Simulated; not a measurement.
Results of a calculation; reference values are marked as such.
Sg, configuration [Rn] 5f14 6d4 7s2 (the NIST ground configuration).

Code: a radial shooting solver on a logarithmic mesh with Libxc functionals. Model: Dirac Kohn-Sham, BLYP, spin-unpolarised, spherical densities, finite nucleus; open shells fill j = l - 1/2 first; Fermi nuclear charge, rms radius 5.97 fm (estimated from 0.836 A^(1/3) + 0.57 fm).

Energy parts (hartree):
| part | energy |
|---|---|
| total | -40747.3000 |
| kinetic | 54962.0517 |
| electron-nucleus | -109890.5615 |
| Hartree | 14811.7012 |
| exchange-correlation | -630.4915 |

Orbitals (lengths in bohr, moments of r in powers of bohr):
orbital,occ.,eigenvalue (hartree),<r^4>,<r>,<1/r>,<r^2>
1s1/2,2,-6068.294,8.827e-08,0.01088,162.6,0.0001705
2s1/2,2,-1200.705,0.00001101,0.04470,42.72,0.002446
2p1/2,2,-1166.546,5.921e-06,0.03523,42.99,0.001613
2p3/2,4,-873.5653,0.00001509,0.04757,26.92,0.002763
3s1/2,2,-316.3151,0.0003930,0.1176,15.19,0.01601
3p1/2,2,-299.9600,0.0003217,0.1093,15.16,0.01410
3p3/2,4,-230.0256,0.0006320,0.1313,10.88,0.02008
3d3/2,4,-204.3656,0.0003852,0.1122,10.79,0.01479
3d5/2,6,-191.6161,0.0004605,0.1184,10.07,0.01633
4s1/2,2,-87.17369,0.007494,0.2528,6.496,0.07238
4p1/2,2,-79.34649,0.007322,0.2488,6.404,0.07072
4p3/2,4,-59.87444,0.01318,0.2898,4.943,0.09545
4d3/2,4,-47.61210,0.01279,0.2820,4.774,0.09164
4d5/2,6,-44.29333,0.01483,0.2934,4.521,0.09890
4f5/2,6,-28.14757,0.01285,0.2738,4.298,0.08677
4f7/2,8,-27.19526,0.01377,0.2791,4.203,0.09003
5s1/2,2,-21.07825,0.1149,0.5066,2.980,0.2872
5p1/2,2,-17.70520,0.1287,0.5179,2.872,0.3016
5p3/2,4,-12.39139,0.2343,0.6017,2.305,0.4066
5d3/2,4,-7.46788,0.3350,0.6469,2.092,0.4750
5d5/2,6,-6.69590,0.3957,0.6740,1.987,0.5156
6s1/2,2,-3.25417,2.471,1.085,1.266,1.315
6p1/2,2,-2.16327,3.673,1.185,1.145,1.577
6p3/2,4,-1.24794,8.553,1.452,0.8953,2.376
5f5/2,6,-1.09918,1.410,0.8544,1.540,0.8673
5f7/2,8,-0.96340,1.614,0.8790,1.495,0.9206
7s1/2,2,-0.23546,180.9,3.052,0.4157,10.61
6d3/2,4,-0.14216,85.03,2.294,0.5728,6.371
6d5/2,0,-0.09438,147.5,2.568,0.5151,8.116

The highest occupied level is 6d3/2 at -3.868 eV. Summed over all electrons, <r^2> = 85.54 bohr^2, which gives a Langevin (diamagnetic) susceptibility term of -67.7 x 10^-6 cm^3/mol.

The run behind this took 0.28 s (wall time) on one thread (processor not recorded).
